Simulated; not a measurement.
CH$_{4}$ClGeI, SMILES `[CH3][GeH]([Cl])[I]`. The species carries charge 0 and has multiplicity 1. I takes the def2 core potential.

```xyz
8

C     1.0298   -0.2022    0.3681
Ge   -0.6808    0.1753   -0.4544
Cl   -1.7740   -1.6732   -0.6146
I    -1.9938    1.7457    0.9983
H     0.8664   -0.6331    1.3552
H     1.5786   -0.9112   -0.2533
H     1.6002    0.7221    0.4650
H    -0.6265    0.7766   -1.8641
```

**Question.** What are the harmonic wavenumbers in cm⁻¹ at PBE0-D4/def2-TZVP (finite differences of forces, unscaled)? (An estimate is asked.)

**Answer.** Computed: 108, 134, 142, 168, 252, 419, 619, 640, 690, 818, 858, 1263, 1442, 1447, 2168, 3067, 3164, 3174.

**Question.** Is this a minimum?

**Answer.** Yes, all 18 modes are real.

**Question.** Give the ideal-gas thermochemistry at 298.15 K and 1 bar (rigid rotor, harmonic oscillator; point group C1, symmetry number 1).

**Answer.** Zero-point energy 123.1 kJ/mol; H(298) − E = 143.5 kJ/mol; entropy 365.9 J/(mol·K), of which translation 177.8, rotation 122.9, vibration 65.2; G(298) − E = 34.4 kJ/mol.

**Question.** And at 400, 500, 600, 800 and 1000 K?

**Answer.** 
```
T (K)  H − E (kJ/mol)  S (J/mol/K)  G − E (kJ/mol)
  400           154.0        396.1            -4.4
  500           165.5        421.7           -45.4
  600           177.8        444.1           -88.7
  800           204.5        482.5          -181.5
 1000           233.3        514.6          -281.2
```

Wall-clock times of runs on this molecule (8 atoms): PBE0-D4/def2-TZVP relaxation, 18 s; PBE0-D4/def2-TZVP vibrational analysis, 1.9 min. They ran on 4 threads of Intel Xeon at 2.6 GHz. The hosts were shared, so the times are rough. The program was a development build.
